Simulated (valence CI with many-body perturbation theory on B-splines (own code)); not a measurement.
# Ts CXI: E2, E3, M1, M2 decay

Calculated by configuration interaction combined with many-body perturbation theory (CI+MBPT): five valence electrons over a frozen Dirac-Fock core [He], radial functions for each j: 11 s, 11 p, 10 d, 8 f, 5 g, 2 h, with the one-electron correlation potential Σ1 (screened to all orders), the two-electron term Σ2, the three-electron term Σ3, Breit, model QED; selected single and double excitations, second order for the rest, scaled by the run's own slope (own B-spline code, finite nucleus).

No measured spectrum was set against this ion. As an estimate, large intervals hold to a few tenths of a per cent, small ones and those within an open d or f shell to about a per cent. Among the levels kept, up to 5200 cm⁻¹ of a level comes from second order outside the variational space, and about a tenth of that is noise between levels of different J, which matters for small intervals. The start configuration was taken from a lighter ion of the sequence.

Lines 51 to 100 of 107 in falling wavelength, among levels below 331060 × 10³ cm⁻¹, chosen from the decays that carry over 1 % of a level's rate. Wavelengths and rates use the calculated energies. Electric multipoles are in the length gauge with retardation, E1 and E2 with the static RPA response of the core. M1 uses the relativistic operator with retardation. Weak lines are less certain than strong ones. Lines between different terms over intervals too small for the method are left out, as are lines whose strength nearly cancels. The highest levels of a list are the least certain.

Levels are named by their leading jj configuration (3d3/2^4 stands for four electrons in 3d with j = 3/2), which in mixed levels can hold well under half, so a name can repeat and another be missing. Letters in brackets count levels of one name in rising energy.

| λ vac (nm) | Upper | Lower | Type | A (s⁻¹) | Branch % |
| --- | --- | --- | --- | --- | --- |
| 0.06019 | (2s^2 2p1/2 2p3/2 3p1/2) J=3/2 [b] | (2s^2 2p1/2 2p3/2^2) J=5/2 | E2 | 1.70e+13 | 12.6 |
| 0.06017 | (2s^2 2p1/2 2p3/2 3p1/2) J=3/2 [b] | (2s^2 2p1/2 2p3/2^2) J=3/2 | M1 | 3.90e+12 | 2.9 |
| 0.06017 | (2s^2 2p1/2 2p3/2 3p1/2) J=3/2 [b] | (2s^2 2p1/2 2p3/2^2) J=3/2 | E2 | 2.76e+12 | 2.0 |
| 0.05033 | (2s^2 2p1/2 2p3/2 3p3/2) J=3/2 [b] | (2s^2 2p1/2 2p3/2^2) J=1/2 | E2 | 9.17e+12 | 3.0 |
| 0.05033 | (2s^2 2p1/2 2p3/2 3p3/2) J=5/2 [b] | (2s^2 2p1/2 2p3/2^2) J=1/2 | E2 | 9.23e+12 | 3.0 |
| 0.05033 | (2s 2p1/2^2 2p3/2 3p3/2) J=7/2 | (2s 2p1/2^2 2p3/2^2) J=5/2 | E2 | 1.65e+13 | 5.8 |
| 0.05029 | (2s 2p1/2^2 2p3/2 3p3/2) J=1/2 [b] | (2s 2p1/2^2 2p3/2^2) J=3/2 | E2 | 2.90e+13 | 1.3 |
| 0.05028 | (2s^2 2p1/2^2 3p3/2) J=3/2 | (2s^2 2p1/2^2 2p3/2) J=3/2 | E2 | 2.30e+13 | 7.9 |
| 0.05027 | (2s 2p1/2^2 2p3/2 3p3/2) J=3/2 [a] | (2s 2p1/2^2 2p3/2^2) J=5/2 | E2 | 1.13e+13 | 1.2 |
| 0.05020 | (2s^2 2p1/2 2p3/2 3p3/2) J=5/2 [a] | (2s^2 2p1/2 2p3/2^2) J=5/2 | E2 | 3.67e+12 | 1.2 |
| 0.05020 | (2s^2 2p1/2 2p3/2 3p3/2) J=7/2 | (2s^2 2p1/2 2p3/2^2) J=5/2 | E2 | 1.66e+13 | 5.5 |
| 0.05019 | (2s^2 2p1/2 2p3/2 3p3/2) J=1/2 [a] | (2s^2 2p1/2 2p3/2^2) J=5/2 | E2 | 6.21e+12 | 2.0 |
| 0.05019 | (2s^2 2p1/2 2p3/2 3p3/2) J=3/2 [a] | (2s^2 2p1/2 2p3/2^2) J=5/2 | E2 | 1.28e+13 | 4.2 |
| 0.05018 | (2s^2 2p1/2 2p3/2 3p3/2) J=5/2 [a] | (2s^2 2p1/2 2p3/2^2) J=3/2 | E2 | 1.48e+13 | 4.8 |
| 0.05018 | (2s^2 2p1/2 2p3/2 3p3/2) J=1/2 [a] | (2s^2 2p1/2 2p3/2^2) J=3/2 | E2 | 1.23e+13 | 4.0 |
| 0.05018 | (2s^2 2p1/2 2p3/2 3p3/2) J=3/2 [a] | (2s^2 2p1/2 2p3/2^2) J=3/2 | E2 | 5.55e+12 | 1.8 |
| 0.05017 | (2s 2p1/2^2 2p3/2 3p3/2) J=1/2 [a] | (2s 2p1/2^2 2p3/2^2) J=5/2 | E2 | 2.68e+13 | 1.8 |
| 0.04996 | (2s^2 2p1/2 2p3/2 3p3/2) J=1/2 [b] | (2s^2 2p1/2 2p3/2^2) J=5/2 | E2 | 2.91e+13 | 8.3 |
| 0.04995 | (2s^2 2p1/2 2p3/2 3p3/2) J=1/2 [b] | (2s^2 2p1/2 2p3/2^2) J=3/2 | E2 | 1.74e+13 | 5.0 |
| 0.04846 | (2s 2p1/2^2 2p3/2 3d5/2) J=9/2 | (2s 2p1/2^2 2p3/2^2) J=5/2 | M2 | 3.32e+12 | 49.0 |
| 0.04846 | (2s 2p1/2^2 2p3/2 3d5/2) J=9/2 | (2s 2p1/2^2 2p3/2^2) J=5/2 | E3 | 2.23e+11 | 3.3 |
| 0.04831 | (2s^2 2p1/2 2p3/2 3d5/2) J=9/2 | (2s^2 2p1/2 2p3/2^2) J=5/2 | M2 | 3.32e+12 | 38.3 |
| 0.04831 | (2s^2 2p1/2 2p3/2 3d5/2) J=9/2 | (2s^2 2p1/2 2p3/2^2) J=5/2 | E3 | 2.26e+11 | 2.6 |
| 0.04831 | (2s^2 2p1/2 2p3/2 3d5/2) J=7/2 [a] | (2s^2 2p1/2 2p3/2^2) J=3/2 | M2 | 2.92e+12 | 5.9 |
| 0.03705 | (2s^2 2p1/2^2 4p3/2) J=3/2 | (2s^2 2p1/2^2 2p3/2) J=3/2 | E2 | 8.90e+12 | 3.6 |
| 0.03659 | (2s^2 2p1/2^2 4f5/2) J=5/2 | (2s^2 2p1/2^2 2p3/2) J=3/2 | E2 | 2.46e+13 | 1.1 |
| 0.03643 | (2s^2 2p1/2^2 4f7/2) J=7/2 | (2s^2 2p1/2^2 2p3/2) J=3/2 | E2 | 9.96e+13 | 4.5 |
| 0.03303 | (2s^2 2p1/2^2 5p3/2) J=3/2 | (2s^2 2p1/2^2 2p3/2) J=3/2 | E2 | 4.34e+12 | 2.2 |
| 0.03284 | (2s^2 2p1/2^2 5f5/2) J=5/2 | (2s^2 2p1/2^2 2p3/2) J=3/2 | E2 | 1.69e+13 | 1.4 |
| 0.03278 | (2s^2 2p1/2^2 5f7/2) J=7/2 | (2s^2 2p1/2^2 2p3/2) J=3/2 | E2 | 6.87e+13 | 6.0 |
| 0.03172 | (2s^2 2p1/2 2p3/2 3p3/2) J=5/2 [a] | (2s^2 2p1/2^2 2p3/2) J=3/2 | M1 | 7.86e+12 | 2.6 |
| 0.03172 | (2s^2 2p1/2 2p3/2 3p3/2) J=5/2 [a] | (2s^2 2p1/2^2 2p3/2) J=3/2 | E2 | 3.65e+12 | 1.2 |
| 0.03172 | (2s^2 2p1/2 2p3/2 3p3/2) J=7/2 | (2s^2 2p1/2^2 2p3/2) J=3/2 | E2 | 2.20e+13 | 7.3 |
| 0.03172 | (2s^2 2p1/2 2p3/2 3p3/2) J=1/2 [a] | (2s^2 2p1/2^2 2p3/2) J=3/2 | E2 | 9.02e+12 | 3.0 |
| 0.03172 | (2s^2 2p1/2 2p3/2 3p3/2) J=1/2 [a] | (2s^2 2p1/2^2 2p3/2) J=3/2 | M1 | 5.45e+12 | 1.8 |
| 0.03172 | (2s^2 2p1/2 2p3/2 3p3/2) J=3/2 [a] | (2s^2 2p1/2^2 2p3/2) J=3/2 | E2 | 1.78e+13 | 5.9 |
| 0.03167 | (2s^2 2p1/2 2p3/2 3p3/2) J=3/2 [b] | (2s^2 2p1/2^2 2p3/2) J=3/2 | M1 | 7.37e+12 | 2.4 |
| 0.03167 | (2s^2 2p1/2 2p3/2 3p3/2) J=3/2 [b] | (2s^2 2p1/2^2 2p3/2) J=3/2 | E2 | 4.11e+12 | 1.4 |
| 0.03167 | (2s^2 2p1/2 2p3/2 3p3/2) J=5/2 [b] | (2s^2 2p1/2^2 2p3/2) J=3/2 | E2 | 1.86e+13 | 6.1 |
| 0.03162 | (2s^2 2p1/2 2p3/2 3p3/2) J=1/2 [b] | (2s^2 2p1/2^2 2p3/2) J=3/2 | E2 | 1.26e+13 | 3.6 |
| 0.03162 | (2s^2 2p1/2 2p3/2 3p3/2) J=1/2 [b] | (2s^2 2p1/2^2 2p3/2) J=3/2 | M1 | 3.61e+12 | 1.0 |
| 0.03120 | (2s^2 2p1/2^2 6p3/2) J=3/2 | (2s^2 2p1/2^2 2p3/2) J=3/2 | E2 | 2.66e+12 | 1.8 |
| 0.03119 | (2s 2p1/2^2 2p3/2 3d3/2) J=5/2 [a] | (2s^2 2p1/2^2 2p3/2) J=3/2 | E2 | 1.32e+14 | 8.9 |
| 0.03119 | (2s 2p1/2^2 2p3/2 3d3/2) J=7/2 | (2s^2 2p1/2^2 2p3/2) J=3/2 | E2 | 2.21e+14 | 23.8 |
| 0.03118 | (2s 2p1/2^2 2p3/2 3d3/2) J=3/2 [a] | (2s^2 2p1/2^2 2p3/2) J=3/2 | E2 | 4.85e+13 | 1.9 |
| 0.03111 | (2s^2 2p1/2^2 6f5/2) J=5/2 | (2s^2 2p1/2^2 2p3/2) J=3/2 | E2 | 2.69e+13 | 5.6 |
| 0.03107 | (2s^2 2p1/2^2 6f7/2) J=7/2 | (2s^2 2p1/2^2 2p3/2) J=3/2 | E2 | 5.07e+13 | 7.6 |
| 0.03105 | (2s 2p1/2^2 2p3/2 3d3/2) J=3/2 [b] | (2s^2 2p1/2^2 2p3/2) J=3/2 | E2 | 1.73e+14 | 4.1 |
| 0.03105 | (2s 2p1/2^2 2p3/2 3d3/2) J=5/2 [b] | (2s^2 2p1/2^2 2p3/2) J=3/2 | E2 | 8.91e+13 | 2.6 |
| 0.03103 | (2s 2p1/2^2 2p3/2 3d3/2) J=1/2 [b] | (2s^2 2p1/2^2 2p3/2) J=3/2 | E2 | 2.23e+14 | 5.2 |

The calculation behind this needed 62 s of wall time on one thread of Intel Xeon Platinum 8488C (Sapphire Rapids). The host was shared with other jobs, which can slow a run.
